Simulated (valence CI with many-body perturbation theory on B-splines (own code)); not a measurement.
Cf49+: E2, M1 decay

Calculated by configuration interaction combined with many-body perturbation theory (CI+MBPT): three valence electrons over a frozen Dirac-Fock core [Kr] 4d10, radial functions for each j: 8 s, 8 p, 9 d, 9 f, 6 g, 3 h, 2 i, with the one-electron correlation potential Σ1, the two-electron term Σ2, the three-electron term Σ3, Breit, model QED; selected CI, second order for the rest, scaled by the run's own slope (own B-spline code, finite nucleus).

The last digits are not significant, and no measured levels were compared; by estimate large intervals hold to a few tenths of a per cent, small ones and those within an open d or f shell to about a per cent. Core correlation moves these levels by up to 7500 cm⁻¹, and in measured spectra 5 to 20 % of such shifts remained as error; rates that hang on mixing are uncertain with them. Only levels of the ground parity were solved; by the run's estimate the other parity begins above the list, which can be wrong where configurations are misplaced.

Lines 1 to 50 of 120 in falling wavelength, among levels below 90.246 eV, chosen from the decays that carry over 1 % of a level's rate. Wavelengths and rates use the calculated energies. Electric multipoles are in the length gauge, E1 and E2 with the static RPA response of the core. S is in atomic units (e²a₀⁴ for E2 and M2, e²a₀⁶ for E3), for M1 in squared Bohr magnetons. Weak lines are less certain than strong ones. Lines between different terms over intervals too small for the method are left out, as are lines whose strength nearly cancels. Where a level lies close to another of its J and parity, the split of strength between their lines is uncertain.

Levels are named by their leading jj configuration (3d3/2^4 stands for four electrons in 3d with j = 3/2), which in mixed levels can hold well under half, so a name can repeat and another be missing. Letters in brackets count levels of one name in rising energy.

```
λ vac (Å)                       Upper                       Lower  Type   A (s⁻¹)  S (a.u.)
     4698   (4f5/2^2 4f7/2) J=9/2 [b]  (4f5/2^2 4f7/2) J=11/2 [b]    M1  6.72e+01  2.59e+00
     3624   (4f5/2^2 4f7/2) J=7/2 [a]   (4f5/2^2 4f7/2) J=9/2 [a]    M1  2.90e+02  4.09e+00
     3248      (4f5/2^2 4f7/2) J=15/2      (4f5/2^2 4f7/2) J=13/2    M1  2.55e+02  5.18e+00
     2417             (4f5/2^3) J=5/2             (4f5/2^3) J=3/2    M1  5.21e+01  1.64e-01
     2273   (4f5/2^2 4f7/2) J=9/2 [b]   (4f5/2^2 4f7/2) J=7/2 [b]    M1  1.13e+03  4.94e+00
     2009       (4f5/2^2 4f7/2) J=1/2   (4f5/2^2 4f7/2) J=3/2 [a]    M1  8.35e+02  5.02e-01
     1964   (4f5/2^2 4f7/2) J=3/2 [b]   (4f5/2^2 4f7/2) J=3/2 [a]    M1  1.10e+03  1.23e+00
     1877   (4f5/2^2 4f7/2) J=3/2 [b]   (4f5/2^2 4f7/2) J=5/2 [a]    M1  3.97e+02  3.89e-01
     1786      (4f5/2^2 4f7/2) J=13/2  (4f5/2^2 4f7/2) J=11/2 [a]    M1  2.77e+03  8.19e+00
     1754  (4f5/2 4f7/2^2) J=11/2 [b]   (4f5/2 4f7/2^2) J=9/2 [a]    M1  9.40e+02  2.25e+00
     1747  (4f5/2^2 4f7/2) J=11/2 [b]      (4f5/2^2 4f7/2) J=13/2    M1  2.90e+02  6.88e-01
     1672   (4f5/2 4f7/2^2) J=7/2 [d]   (4f5/2 4f7/2^2) J=5/2 [b]    M1  1.60e+03  2.22e+00
     1570      (4f5/2 4f7/2^2) J=17/2      (4f5/2 4f7/2^2) J=15/2    M1  1.40e+03  3.62e+00
     1440   (4f5/2 4f7/2^2) J=7/2 [c]   (4f5/2 4f7/2^2) J=9/2 [b]    M1  1.17e+03  1.03e+00
     1264  (4f5/2^2 4f7/2) J=11/2 [b]   (4f5/2^2 4f7/2) J=9/2 [a]    M1  8.69e+02  7.81e-01
     1063   (4f5/2 4f7/2^2) J=7/2 [c]   (4f5/2 4f7/2^2) J=7/2 [b]    M1  4.06e+03  1.45e+00
     1038  (4f5/2 4f7/2^2) J=13/2 [b]  (4f5/2 4f7/2^2) J=13/2 [a]    M1  1.20e+03  6.94e-01
     1009   (4f5/2 4f7/2^2) J=7/2 [b]   (4f5/2^2 4f7/2) J=9/2 [b]    M1  1.23e+03  3.76e-01
    996.1   (4f5/2^2 4f7/2) J=9/2 [b]   (4f5/2^2 4f7/2) J=9/2 [a]    M1  1.63e+03  5.99e-01
    944.0             (4f5/2^3) J=5/2             (4f5/2^3) J=9/2    E2  2.36e+00  9.49e-03
    939.0   (4f5/2^2 4f7/2) J=5/2 [a]             (4f5/2^3) J=5/2    M1  4.41e+03  8.12e-01
    928.8   (4f5/2 4f7/2^2) J=7/2 [c]   (4f5/2 4f7/2^2) J=7/2 [a]    M1  7.47e+03  1.77e+00
    918.7   (4f5/2^2 4f7/2) J=3/2 [a]             (4f5/2^3) J=5/2    M1  2.66e+03  3.06e-01
    916.6   (4f5/2 4f7/2^2) J=7/2 [a]   (4f5/2^2 4f7/2) J=5/2 [b]    M1  2.84e+03  6.49e-01
    909.8   (4f5/2^2 4f7/2) J=7/2 [a]             (4f5/2^3) J=5/2    M1  8.93e+02  2.00e-01
    892.0  (4f5/2 4f7/2^2) J=11/2 [a]  (4f5/2^2 4f7/2) J=11/2 [b]    M1  3.37e+03  1.06e+00
    883.1  (4f5/2^2 4f7/2) J=11/2 [b]  (4f5/2^2 4f7/2) J=11/2 [a]    M1  7.69e+02  2.36e-01
    822.3   (4f5/2 4f7/2^2) J=9/2 [c]   (4f5/2 4f7/2^2) J=7/2 [a]    M1  7.41e+03  1.53e+00
    815.1   (4f5/2 4f7/2^2) J=7/2 [b]   (4f5/2^2 4f7/2) J=5/2 [b]    M1  1.01e+04  1.62e+00
    808.1   (4f5/2 4f7/2^2) J=9/2 [b]   (4f5/2^2 4f7/2) J=9/2 [b]    M1  2.08e+04  4.07e+00
    806.1   (4f5/2 4f7/2^2) J=3/2 [a]   (4f5/2^2 4f7/2) J=3/2 [b]    M1  2.05e+03  1.59e-01
    802.0   (4f5/2 4f7/2^2) J=3/2 [a]   (4f5/2^2 4f7/2) J=5/2 [b]    M1  7.35e+03  5.62e-01
    791.9  (4f5/2 4f7/2^2) J=13/2 [a]      (4f5/2^2 4f7/2) J=13/2    M1  1.49e+04  3.84e+00
    789.1   (4f5/2 4f7/2^2) J=9/2 [c]   (4f5/2 4f7/2^2) J=9/2 [a]    M1  2.50e+03  4.56e-01
    775.6   (4f5/2 4f7/2^2) J=7/2 [d]   (4f5/2 4f7/2^2) J=7/2 [b]    M1  1.32e+04  1.83e+00
    772.0   (4f5/2 4f7/2^2) J=7/2 [a]   (4f5/2^2 4f7/2) J=7/2 [b]    M1  1.73e+03  2.36e-01
    743.4   (4f5/2^2 4f7/2) J=9/2 [b]  (4f5/2^2 4f7/2) J=11/2 [a]    M1  2.59e+02  3.95e-02
    735.7      (4f5/2 4f7/2^2) J=15/2      (4f5/2^2 4f7/2) J=15/2    M1  3.48e+04  8.23e+00
    727.7  (4f5/2 4f7/2^2) J=11/2 [b]   (4f5/2^2 4f7/2) J=9/2 [b]    M1  1.43e+04  2.46e+00
    720.9   (4f5/2^2 4f7/2) J=7/2 [b]             (4f5/2^3) J=5/2    M1  6.80e+04  7.56e+00
    701.7   (4f5/2 4f7/2^2) J=7/2 [d]   (4f5/2 4f7/2^2) J=7/2 [a]    M1  1.60e+03  1.64e-01
    698.8   (4f5/2 4f7/2^2) J=7/2 [b]   (4f5/2^2 4f7/2) J=7/2 [b]    M1  8.90e+03  9.01e-01
    697.7   (4f5/2 4f7/2^2) J=5/2 [a]   (4f5/2^2 4f7/2) J=3/2 [b]    M1  8.61e+03  6.50e-01
    676.3   (4f5/2^2 4f7/2) J=5/2 [a]             (4f5/2^3) J=3/2    M1  5.37e+04  3.70e+00
    665.7   (4f5/2^2 4f7/2) J=3/2 [a]             (4f5/2^3) J=3/2    M1  5.14e+04  2.25e+00
    652.8   (4f5/2 4f7/2^2) J=9/2 [a]   (4f5/2^2 4f7/2) J=7/2 [a]    M1  3.29e+04  3.39e+00
    648.8  (4f5/2^2 4f7/2) J=11/2 [a]             (4f5/2^3) J=9/2    M1  1.09e+05  1.32e+01
    642.0            (4f7/2^3) J=15/2      (4f5/2 4f7/2^2) J=15/2    M1  4.83e+04  7.58e+00
    631.6   (4f5/2 4f7/2^2) J=7/2 [a]   (4f5/2^2 4f7/2) J=7/2 [a]    M1  1.92e+04  1.43e+00
    630.1  (4f5/2 4f7/2^2) J=11/2 [b]  (4f5/2^2 4f7/2) J=11/2 [b]    M1  4.58e+04  5.10e+00
```

Timing: the calculation behind this needed 82 s of wall time on one thread of Intel Xeon at 2.3 GHz. The host was shared with other jobs, which can slow a run.
